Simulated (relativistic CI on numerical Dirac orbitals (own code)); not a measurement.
## What each ingredient does to the levels of Np84+

Base calculation: Dirac-Coulomb-Breit CI, orbitals from a KLI potential per configuration, QED by a radiative potential, unscaled Slater integrals.

Configurations in the expansion (outside the closed core 1s2): 2s2 2p5, 2s 2p6, 2s2 2p4 3s, 2s2 2p4 3p, 2p6 3s, 2s2 2p4 3d, 2p6 3p, 2p6 3d, 2s 2p5 3s, 2s 2p5 3p, 2s 2p5 3d, 2s2 2p4 4s, 2s2 2p4 4p, 2s2 2p4 4d, 2s2 2p4 4f, 2s2 2p3 3s2, 2s2 2p3 3s 3p, 2s2 2p4 5s, 2s2 2p3 3s 3d, 2s2 2p4 5p, 2s2 2p3 3p2, 2s2 2p4 5d, 2s2 2p4 5f, 2s2 2p4 5g, 2s 2p5 4s, 2s2 2p3 3p 3d, 2s 2p5 4p, 2s 2p4 3s2, 2s2 2p3 3d2, 2s 2p5 4d, 2s 2p5 4f, 2s 2p4 3s 3p, 2s 2p4 3s 3d, 2s 2p4 3p2, 2s 2p4 3p 3d, 2s 2p5 5s. Levels of other configurations are missing.

Variants: (1) Breit term removed. Shifts of the energy above 2s2 2p5 2P°_3/2, in eV, for the lowest level and the first level of each name with at least 55 % of one term (blank where a level changes its place among those of its configuration and J or its character, or is not in the variant):

```
             Level     Base   Δ(1)
   2s2 2p5 2P°_3/2      0.0    0.0
   2s2 2p5 2P°_1/2   4131.8  +43.8
     2s 2p6 2S_1/2   4832.0   +2.5
 2s2 2p4 3s 4P_5/2  13316.8  +36.5
 2s2 2p4 3s 2P_3/2  13332.3  +35.2
 2s2 2p4 3s 2S_1/2  13410.1  +17.6
2s2 2p4 3p 2P°_1/2  13605.3   +6.6
2s2 2p4 3p 4D°_7/2  14694.4  +39.8
 2s2 2p4 3d 2D_3/2  14980.7  +21.6
 2s2 2p4 3d 4F_9/2  15144.8  +48.4
 2s2 2p4 3d 2P_1/2  15164.8  +42.9
 2s2 2p4 3s 4P_3/2  17473.6  +72.4
 2s2 2p4 3s 2P_1/2  17487.0  +72.8
 2s2 2p4 3s 2D_5/2  17491.7  +90.1
```

At this charge energies of transitions that change n are usually good to better than 1 %, and those within a shell (Δn = 0) to a few per cent.

Ionisation energy from one configuration of each of the two ions, the ground ones as tabulated or assumed: base 26289 eV; Breit term removed 26338.9 eV. The NIST ASD value (theoretical) is 26300 ± 200 eV.

LS names give the leading component of a level, which can be under half, so a name can repeat, a term be missing and a line seem to break the LS rules.

Cost: of two timed runs behind this, the shorter needed 3 s of wall time and the longer 6.5 s, on one thread (processor not recorded).
